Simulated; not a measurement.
# Worked example: CBrClF2 + Sn(CH3)Br → C2H3ClF2 + SnBr2

Gas-phase species: CBrClF2 `FC(F)(Cl)Br`, singlet; Sn(CH3)Br, singlet; C2H3ClF2 (1-chloro-1,1-difluoroethane) `CC(F)(F)Cl`, singlet; SnBr2 (tin(ii) bromide) `[Br][Sn][Br]`, singlet. The partners trade Br for CH3: C–Br and Sn–CH3 bonds give way to C–CH3 and Sn–Br.

Shapes, held fixed at every level: PBE0-D4/def2-TZVP. Programs: an electronic-structure code. The zero-point and thermal change to 298 K, harmonic and unscaled (PBE0-D4/def2-TZVP), is +8.9 kJ/mol.

At CCSD(T)/def2-TZVPP; 1 Eh = 2625.50 kJ/mol:

```
  species   energy (Eh)
  CBrClF2  -3269.936163
Sn(CH3)Br  -2826.250486
 C2H3ClF2   -737.090312
    SnBr2  -5359.184829
```

Question: Work out ΔH(298 K) of the reaction at this level.

Answer: 
1. Products less reactants: (-737.090312) + (-5359.184829) − [(-3269.936163) + (-2826.250486)] = -0.088492 Eh = -232.3 kJ/mol.
2. With the thermal change: -232.3 + (+8.9) = -223.4 kJ/mol.

Other levels give -259.8 (HF/def2-TZVPP) to -224.0 kJ/mol (SPW92/def2-TZVPP). No measured value is set beside it here. For atoms past krypton def2 sets carry core potentials with scalar relativity. Relativity is left out for Br. Outer-core shells of Br, Sn are correlated, in sets that cover them unevenly. The median of the other correlated levels is -236.6 kJ/mol.

Run times: 28 timed runs behind this (inputs of 3 to 8 atoms) needed 0.75 to 76 s of wall time each (median 3.8 s), on 2 to 4 threads of Arm Neoverse V1 or Intel Xeon Platinum 8175M (where recorded). Some hosts were shared with other jobs. The program was a development build.
